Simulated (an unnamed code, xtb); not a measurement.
# Relative energy of two structures of CH4BeSeSi

Structure X is a singlet given by its coordinates and structure Y is a singlet given by its coordinates. Both are isolated molecules in the gas phase, relaxed with PBE0-D3(BJ)/def2-SVP.

X (Å):

```yaml
atoms:
  - { symbol: C, position_ang: [-0.2391, 0.6225, 0.3949] }
  - { symbol: Be, position_ang: [1.3745, 0.7247, -0.0508] }
  - { symbol: Se, position_ang: [3.2920, 1.1618, -0.6884] }
  - { symbol: Si, position_ang: [3.2447, -0.9749, 0.0597] }
  - { symbol: H, position_ang: [-0.7656, -0.1744, -0.1592] }
  - { symbol: H, position_ang: [-0.7861, 1.5635, 0.2095] }
  - { symbol: H, position_ang: [-0.3519, 0.3867, 1.4678] }
  - { symbol: H, position_ang: [4.7088, -1.3062, -0.1986] }
```

Close contacts (Å): C1–Be2 1.68, Be2–Se3 2.07, Be2–Si4 2.53, Se3–Si4 2.26, C1–H5 1.10, C1–H6 1.10, C1–H7 1.10, Si4–H8 1.52.

Y (Å):

```csv
atom,x (Å),y (Å),z (Å)
C,0.4505,-0.3350,0.9194
Be,0.0567,-2.0507,0.3466
Se,2.1825,-2.9209,0.4340
Si,1.8741,-1.1445,1.6133
H,-1.0484,-2.7363,-0.0103
H,0.6028,0.0475,-0.1050
H,-0.2072,0.3174,1.5056
H,2.3581,-0.9921,3.0177
```

Close contacts (Å): C1–Be2 1.85, C1–Si4 1.78, Be2–Se3 2.30, Se3–Si4 2.15, C1–H6 1.10, C1–H7 1.10, Be2–H5 1.35, Si4–H8 1.49.

Question: Which of the two would you expect CCSD(T)/def2-TZVP electronic energies to favour?

Answer: Structure X; the calculation gives E(Y) − E(X) = +8.8 kJ/mol.

The same difference at several levels:

```
               level              geometry  E(Y) − E(X) (kJ/mol)  departure from the last row (kJ/mol)  job, with rough time for the two
PBE0-D3(BJ)/def2-SVP  PBE0-D3(BJ)/def2-SVP                   +13.1                                  +4.2                optimisation, 57 s
        HF/def2-TZVP  PBE0-D3(BJ)/def2-SVP                   +18.9                                 +10.0           part of the CCSD(T) run
       MP2/def2-TZVP  PBE0-D3(BJ)/def2-SVP                    −4.8                                 −13.7           part of the CCSD(T) run
   CCSD(T)/def2-TZVP  PBE0-D3(BJ)/def2-SVP                    +8.8                                                      single point, 93 s
```

MP2/def2-TZVP puts the two in the other order. The largest departure from CCSD(T)/def2-TZVP is that of MP2/def2-TZVP, 13.7 kJ/mol. Levels run at GFN2-xTB geometries aren't shown.

With harmonic frequencies from PBE0-D3(BJ)/def2-SVP (ideal gas, rigid rotor, one conformer each, 298.15 K, 1 atm): on the last row, ΔE + ΔZPE = +3.4, ΔH = +0.1, ΔG = +11.1 kJ/mol.

The correlated steps freeze 15 core orbitals; the filled d shell of Se is correlated; the last core shell of Be is correlated, in a basis made for valence electrons. Mirror images aren't counted in ΔG. Run with the unnamed code; the last row on 2 threads of Arm Neoverse V1 on a shared host.
